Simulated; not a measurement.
A set of 12 reactions (ligand exchange), with CCSD(T)/CBS values in kJ/mol:

```
                                                                             reaction      ΔE
                                  `CO[SiH2]C` + `N[SiH2]F` → `CO[SiH2]N[SiH2]F` + CH₄   -75.0
                          `OB(O)[SiH2]F` + `CN[SiH2]F` → `CN([SiH2]F)[SiH2]F` + `OBO`  -107.7
                                                  `N[Si]Br` + CH₃OH → `CO[Si]N` + HBr     2.8
             `O[SiH]([SiH3])[TeH]` + `NC(O)(F)F` → `NC(F)(F)O[SiH3]` + `O[SiH2][TeH]`   -80.5
                       `B/C=C\O[SiH2][GaH2]` + `PP` → `P[PH][GaH2]` + `B/C=C/O[SiH3]`   -61.2
                                `F[SiH2]F` + `F[SiH](F)S` → `F[SiH2]S[SiH](F)F` + H–F    80.1
                         `[SiH3][Se][GeH3]` + `OBOCF` → `FCOBO[SiH3]` + `[GeH3][SeH]`   -17.8
             `C#[C][GeH2][SiH3]` + `[OH][Sn][F]` → `[F][Sn][O][SiH3]` + `C#[C][GeH3]`   -93.3
`[SiH3]/N=[CH]\[SnH3]` + `C[SiH](N)[AlH2]` → `C[SiH]([AlH2])N[SiH3]` + `N=[CH][SnH3]`   -41.0
                            `BC[O][Al]([F])[SH]` + NH₃ → `[NH2][Al]([F])[SH]` + `BCO`    39.7
                      `[SiH3][Se][GeH3]` + `OC[TeH]` → `OC[Te][GeH3]` + `[SiH3][SeH]`    -1.6
                            `OC([SiH3])N[SiH3]` + `C#CN` → `C#CN[SiH3]` + `OCN[SiH3]`   -73.6
```

Computed with an electronic-structure code on PBE0-D4/def2-TZVP structures; ΔE is electronic, products minus reactants. CCSD(T)/CBS is the MP2 limit (def2-TZVPP, def2-QZVPP) plus CCSD(T) − MP2 in def2-TZVPP, frozen cores. This one scheme is used for every species. Double bonds are as drawn, so ΔE can hold a change between cis and trans. Functionals use def2-TZVPP. B3LYP here is the variant with VWN-RPA as its local correlation; programs differ in this. def2 core potentials past Kr. For Br, Ga, Ge, Se, Sn, Te outer-core shells are correlated without core-valence functions, which leaves a few kJ/mol of doubt a bond. Scalar relativity is left out up to krypton. Each species was taken in one conformer, which may not be the lowest. Close contacts that the SMILES don't draw, and that count in the energies: H···Al 2.00 Å in `C[SiH]([AlH2])N[SiH3]`; O···B 1.68 Å in `BCO`.

Task: Give the mean, mean absolute and largest difference (level minus CCSD(T)/CBS, kJ/mol) for: PBE-D4, r2SCAN-D4, PBE0-D4, B3LYP-D4, ωB97M-V, B2PLYP, PBE, HF/def2-TZVPP, MP2/def2-TZVPP, SCS-MP2/def2-TZVPP, CCSD/def2-TZVPP, CCSD(T)/def2-TZVPP, HF/def2-QZVPP, CCSD/CBS(def2). (Best estimate.)

Result: Computed: 
| level | mean | mean absolute | largest |
| --- | --- | --- | --- |
| PBE-D4 | 7.9 | 11.6 | 25.0 |
| r2SCAN-D4 | 1.9 | 2.5 | 6.5 |
| PBE0-D4 | 5.3 | 7.9 | 18.1 |
| B3LYP-D4 | 2.7 | 4.0 | 13.2 |
| ωB97M-V | 0.3 | 2.7 | 7.8 |
| B2PLYP | 0.7 | 4.8 | 12.0 |
| PBE | 8.8 | 11.5 | 24.1 |
| HF/def2-TZVPP | -0.8 | 16.3 | 30.2 |
| MP2/def2-TZVPP | -3.6 | 3.9 | -8.3 |
| SCS-MP2/def2-TZVPP | -3.3 | 5.5 | -12.5 |
| CCSD/def2-TZVPP | -0.3 | 4.3 | 9.5 |
| CCSD(T)/def2-TZVPP | -0.5 | 2.4 | -5.4 |
| HF/def2-QZVPP | -1.5 | 17.5 | 31.5 |
| CCSD/CBS(def2) | 0.2 | 2.5 | 4.9 |

The largest T1 diagnostic in the set is 0.018, for `[OH][Sn][F]` (customary mark 0.02).

CCSD(T)/CBS is a level of theory with its own doubt, and the functionals carry their triple-zeta basis error, so these figures describe this set and don't rank the functionals.

Wall-clock times of runs on species here (2 to 15 atoms): PBE-D4/def2-TZVPP single point (47 runs), 0.2 to 13 s each on 2 to 4 threads, plus one NVIDIA H100 GPU for 4 of the runs; B3LYP-D4/def2-TZVPP single point (47 runs), 0.25 to 15 s each on 2 to 4 threads, plus one NVIDIA H100 GPU for 4 of the runs; B97M-V/def2-TZVPP single point (35 runs), 0.45 to 15 s each on 2 to 4 threads, plus one NVIDIA H100 GPU for one of the runs; MP2/def2-QZVPP single point (36 runs), 4 to 37 s each on 2 to 4 threads, plus one NVIDIA H100 GPU for 4 of the runs; CCSD(T)/def2-QZVPP single point (11 runs), 0.75 s to 2.9 min each on 2 to 4 threads, plus one NVIDIA H100 GPU for 2 of the runs; PBE0-D4/def2-TZVP vibrational analysis (34 runs), 1.2 s to 3.2 min each on 2 to 4 threads, plus one NVIDIA H100 GPU for one of the runs. They ran on various AMD EPYC, Arm Neoverse and Intel Xeon processors (where recorded). Some hosts and some GPUs were shared, and the program was a development build.
